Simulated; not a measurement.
A made-up structure of C2H4NSi (charge -1), closed shell:

```tsv
atom	x (Å)	y (Å)	z (Å)
C1	-0.0412	1.8106	-1.2634
C2	0.3161	0.9816	-0.4424
Si3	-0.2529	-1.6473	0.6202
N4	1.0270	-0.3669	0.7020
H5	-0.3414	2.5357	-1.9835
H6	0.7132	0.1000	1.5529
H7	0.0187	-2.6051	-0.3924
H8	-1.5836	-1.1888	0.4322
```

It is relaxed with PBE-D4/def2-SVPD and then PBE0-D4/def2-TZVPD. Atoms count as bonded within 1.22 times the sum of their covalent radii (H–H: 0.88 Å). The end point is not checked to be a true minimum.

Task: Does its bonding change? (A judgement: the text doesn't fix the answer.)

Result: The calculation gives: Yes. Formed: C2–N4; broken: none.

Where it ends: The first stage lowers the energy by 3.04 eV in 22 steps. It ends as C₂H₄NSi ([CH][C][NH][SiH2]), total charge -1:
C1  (0.057, 1.660, -1.180)
C2  (0.261, 0.847, -0.300)
Si3  (-0.226, -1.771, 0.796)
N4  (0.464, -0.052, 0.641)
H5  (-0.140, 2.348, -1.963)
H6  (1.082, 0.245, 1.378)
H7  (0.053, -2.231, -0.645)
H8  (-1.695, -1.426, 0.498)
(Å)

Labels in which every atom is bracketed show which atoms are joined, not bond orders.

For scale, one of the runs: PBE0-D4/def2-TZVPD relaxation, 190 basis functions, launched by `dft run in.yaml --threads 2 --pin off --events-out ev --progress --plain --max-ram 4352MiB`. The run took about 19 s on 2 CPU threads of an AMD EPYC 9B45 (shared host).
